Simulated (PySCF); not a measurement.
Compound: C₆H₇OSi (doublet state).
Numbering: `[CH:1]#[C:2]/[C:3](=[CH:4]\[CH:5]=[CH2:6])[O:7][SiH2:8]` (hydrogens: H9 on C1; H10 on C4; H11 on C5; H12, H13 on C6; H14, H15 on Si8)

Structure used (GFN2-xTB), in Å, numbered top down from 1:
```
atom  x, y, z in Å
C1     0.7108   -1.0187    2.4275
C2     0.5888   -0.5300    1.3357
C3     0.5407    0.0643    0.0537
C4    -0.6226    0.2710   -0.6164
C5    -1.9111   -0.0821   -0.1079
C6    -3.0545    0.1440   -0.7606
O7     1.7116    0.4386   -0.5009
Si8    3.2956    0.2159   -0.2763
H9     0.7692   -1.4521    3.3812
H10   -0.5670    0.7370   -1.5899
H11   -1.9275   -0.5563    0.8653
H12   -3.0668    0.6155   -1.7292
H13   -4.0079   -0.1344   -0.3477
H14    3.8382    1.3716   -0.9564
H15    3.6980   -0.0762    1.0878
```

The hyperfine couplings belong to this conformer and change with its torsions.

Method: UKS B3LYP, pcH-1 on C H O Si, non-relativistic, mean-field spin-orbit, GIAO (PySCF). One conformer (not necessarily the lowest) at the GFN2-xTB geometry, without solvent, vibrations or thermal averaging. Couplings are sensitive to structure, and on GFN2-xTB geometries they can be far from those on DFT ones, by a factor of two or more for some ions and for spin on atoms past the first row. The SCF solution wasn't tested for stability.

Mulliken spin populations: C1 -0.023, C2 +0.014, C3 -0.053, C4 +0.084, C5 -0.034, C6 +0.066, O7 +0.048, Si8 +0.852, H9 +0.001, H10 -0.004, H11 +0.001, H12 -0.003, H13 -0.003, H14 +0.024, H15 +0.030.

(1) What dipolar couplings does the calculation give for H9, H10, H11, H12, H13?

(2) Estimate them with point dipoles: put each population ρk at its nucleus, leave out the nucleus itself and the atom bound to it, and sum T = Σ [ρk/(2S)]·C·(3 n nᵀ − 1)/r³ with C = μ0 gₑ μB g_N μN/(4π h) = 79.06 MHz Å³.

(3) If all the spin sat on Si8, T∥ = 2C/r³. What distance does the computed T3 of H13 then imply?

Answers

(1) 
| atom | position | distance from Si8 (Å) | T1 (MHz) | T2 | T3 |
| --- | --- | --- | --- | --- | --- |
| H9 | 5 bonds from Si8 | 4.75 | -0.70 | -0.51 | 1.21 |
| H10 | 4 bonds from Si8 | 4.11 | -1.37 | -0.56 | 1.94 |
| H11 | 5 bonds from Si8 | 5.40 | -0.82 | -0.74 | 1.56 |
| H12 | 6 bonds from Si8 | 6.54 | -1.58 | -0.37 | 1.95 |
| H13 | 6 bonds from Si8 | 7.31 | -2.51 | -0.16 | 2.67 |

(2) 
```
atom  T1 (MHz)     T2    T3  T3, computed  difference in T3 (%)
  H9     -0.79  -0.65  1.44          1.21                   +19
 H10     -1.76  -0.77  2.53          1.94                   +31
 H11     -1.50   0.28  1.22          1.56                   -22
 H12     -0.73  -0.21  0.94          1.95                   -52
 H13     -0.13   0.00  0.13          2.67                   -95
```

In T3 the estimate is closest for H9 (+19 %, 4.75 Å from Si8) and worst for H13 (-95 %, 7.31 Å).

(3) r = (2 × 79.06/2.67)^(1/3) = 3.90 Å, against 7.31 Å in the structure.

Hardware: an Arm Neoverse V1 with one thread, no GPU, shared host with 32 logical CPUs at a one-minute load of 13. Cost: 90 s (grids of density and orbitals included), 1.1 GiB resident at most.
